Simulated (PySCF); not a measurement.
GaH2, SMILES [GaH2+], charge +1. Atoms are numbered in the order given.

```xyz
3

Ga     0.0000     0.0000     0.0000
H      0.0000     0.0000    -1.5301
H      0.0000     0.0000     1.5301
```
Charge +1, spin multiplicity 1.

Geometry optimised at B3LYP-D3(BJ)/def2-TZVPD. The spin state was assumed, not searched. The isomer is the one that the SMILES or the coordinates give; other isomers of the formula were not compared.

Method: PBE/def2-TZVPD in PySCF.

Mulliken values depend strongly on the basis, most of all with diffuse functions as here. Atomic charges (e):

| atom | Mulliken | IAO | meta-Löwdin |
|---|---|---|---|
| Ga1 | 0.86 | 1.02 | 0.84 |
| H2 | 0.07 | -0.01 | 0.08 |
| H3 | 0.07 | -0.01 | 0.08 |
